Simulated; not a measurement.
Results of a calculation; reference values are marked as such.
All-electron atom: Cf8+ in [Rn] 5f4. Level of theory: scalar-relativistic Kohn-Sham, exchange-only LDA, spin-polarised, spherical densities, point nucleus; open shells are filled with parallel spins first (spin-orbit coupling, left out, can overturn this in heavy ions) (a radial shooting solver on a logarithmic mesh with Libxc functionals).

Unscreened Slater integrals over Kohn-Sham orbitals (hartree). They are taken over the spin-up orbitals. Empty in this configuration: 6d.

\begin{tabular}{lr}
integral & value \\ \hline
F0(5f,5f) & 0.93783 \\
F2(5f,5f) & 0.48226 \\
F4(5f,5f) & 0.32139 \\
F6(5f,5f) & 0.23848 \\
F0(5f,6p) & 0.73159 \\
F2(5f,6p) & 0.32221 \\
G2(5f,6p) & 0.17718 \\
G4(5f,6p) & 0.13948 \\
F0(5f,6s) & 0.81787 \\
G3(5f,6s) & 0.23561 \\
F0(5f,5d) & 1.0393 \\
F2(5f,5d) & 0.52138 \\
F4(5f,5d) & 0.34528 \\
G1(5f,5d) & 0.63792 \\
G3(5f,5d) & 0.39940 \\
G5(5f,5d) & 0.28721 \\
F0(5f,6d) & 0.62108 \\
F2(5f,6d) & 0.22878 \\
F4(5f,6d) & 0.12547 \\
G1(5f,6d) & 0.093959 \\
G3(5f,6d) & 0.084429 \\
G5(5f,6d) & 0.068404 \\
F0(6p,6p) & 0.64211 \\
F2(6p,6p) & 0.35457 \\
F0(6p,6s) & 0.68768 \\
G1(6p,6s) & 0.43340 \\
F0(6p,5d) & 0.76969 \\
F2(6p,5d) & 0.27745 \\
G1(6p,5d) & 0.080232 \\
G3(6p,5d) & 0.079259 \\
F0(6p,6d) & 0.56850 \\
F2(6p,6d) & 0.29670 \\
G1(6p,6d) & 0.34067 \\
G3(6p,6d) & 0.21901 \\
F0(6s,6s) & 0.75135 \\
F0(6s,5d) & 0.87372 \\
G2(6s,5d) & 0.15382 \\
F0(6s,6d) & 0.59498 \\
G2(6s,6d) & 0.19003 \\
F0(5d,5d) & 1.1873 \\
F2(5d,5d) & 0.62979 \\
F4(5d,5d) & 0.43115 \\
F0(5d,6d) & 0.64482 \\
F2(5d,6d) & 0.18742 \\
F4(5d,6d) & 0.090102 \\
G0(5d,6d) & 0.036757 \\
G2(5d,6d) & 0.049010 \\
G4(5d,6d) & 0.042944 \\
F0(6d,6d) & 0.52064 \\
F2(6d,6d) & 0.28616 \\
F4(6d,6d) & 0.19775 \\
\end{tabular}

Derived for the open shells (J is the average intra-shell exchange parameter used in DFT+U). 5f: F4/F2 = 0.666, F6/F2 = 0.495, J = (286 F2 + 195 F4 + 250 F6)/6435 = 0.04044 hartree.

Timing: the calculation behind this needed 0.37 s of wall time on one thread (processor not recorded).
